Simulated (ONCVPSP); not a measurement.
## protactinium: one change to an ONCV potential, before and after

```json
{
  "Element": "protactinium (Pa)",
  "Generator": "ONCVPSP 4.0.1",
  "Type": "optimised norm-conserving Vanderbilt (ONCV)",
  "Functional": "PBE",
  "Relativity": "scalar-relativistic",
  "Frozen core": "[Xe] 4f14 5d10",
  "Valence charge": "13",
  "Reference configuration": "5f2 6s2 6p6 6d1 (charge +2)",
  "Partial waves": "6s: rc 2.40 bohr, ncon 4, nbas 7, qcut 4.4 1/bohr, 2 projectors, debl 1 Ha; 6p: rc 2.30 bohr, ncon 4, nbas 8, qcut 6.3 1/bohr, 2 projectors, debl 2 Ha; 6d: rc 4.00 bohr, ncon 4, nbas 8, qcut 3.8 1/bohr, 2 projectors, debl 0.6 Ha; 5f: rc 1.95 bohr, ncon 4, nbas 9, qcut 8.5 1/bohr, 2 projectors, debl 3.3 Ha",
  "Local potential": "polynomial inside 1.70 bohr (lpopt 5, dvloc0 0 Ha)",
  "Core correction": "Teter function, fcfact 2.25, rcfact 1.5"
}
```

In the s channel the program set the typed energies aside and used -2.151, 0.050 Ha.

All-electron outer shells of the reference configuration (PBE, scalar-relativistic, ld1.x):

```json
{"shell": "6s", "level (eV)": "-58.54", "outermost node (bohr)": "0.80", "outermost maximum (bohr)": "1.39"}
{"shell": "6p", "level (eV)": "-35.20", "outermost node (bohr)": "0.91", "outermost maximum (bohr)": "1.65"}
{"shell": "5f", "level (eV)": "-15.08", "outermost node (bohr)": "0.45", "outermost maximum (bohr)": "1.11"}
{"shell": "6d", "level (eV)": "-14.00", "outermost node (bohr)": "1.10", "outermost maximum (bohr)": "2.34"}
```

Change: d: debl 4.45.

Cutoffs: the cutoffs (Ha) at which the residual kinetic energy of the hardest occupied pseudo-wave falls to 1 and 0.1 mHa per electron; they do not see the model core or the augmentation charge, which bear on the density cutoff. Errors are all-electron minus pseudo energies relative to the spin-unpolarised reference configuration.

Question: Predict the effect on cutoff, ghosts and configuration errors.

Answer: The potential gets neither clearly harder nor softer (29 Ha and 32 Ha → 29 Ha and 32 Ha); the errors of the 4 common tests hardly move; the range in which the d phases agree narrows (upper end 2.0 → 0.0); neither file shows a bound ghost.

```csv
quantity,base,changed
"cutoff, loose",29 Ha,29 Ha
"cutoff, tight",32 Ha,32 Ha
bound ghosts,none,none
GHOST(+) flags under 300 eV,"s at 23.5 eV, p at 125.8 eV","s at 23.5 eV, p at 125.8 eV"
"error for 5f2 6s2 6p6 6d1 7s2, meV [ΔE -18.41 eV]",+6.0,+6.5
"error for 5f2 6s2 6p6 6d1 7s1, meV [ΔE -11.82 eV]",+5.4,+5.6
"error for 5f2 6s2 6p6 6d0, meV [ΔE 17.89 eV]",-10,-10
"error for 5f2 6s2 6p6 6d1 7p1, meV [ΔE -7.95 eV]",+4.1,+4.1
s: phases at 2.44 bohr within 0.05 rad from the reference energy up to (Ha; the scan ends near 5),0.8,0.8
p: phases at 2.33 bohr within 0.05 rad from the reference energy up to (Ha; the scan ends near 5),4.3,4.3
d: phases at 4.06 bohr within 0.05 rad from the reference energy up to (Ha; the scan ends near 5),2.0,0.0
f: phases at 1.98 bohr within 0.05 rad from the reference energy up to (Ha; the scan ends near 5),to the end of the scan,to the end of the scan
"rms error of d²Exc/dni dnj with the model core, mHa",2.67,2.67
```

Time and hardware: two timed runs behind this took 10 s of wall time each, on one thread (processor not recorded).
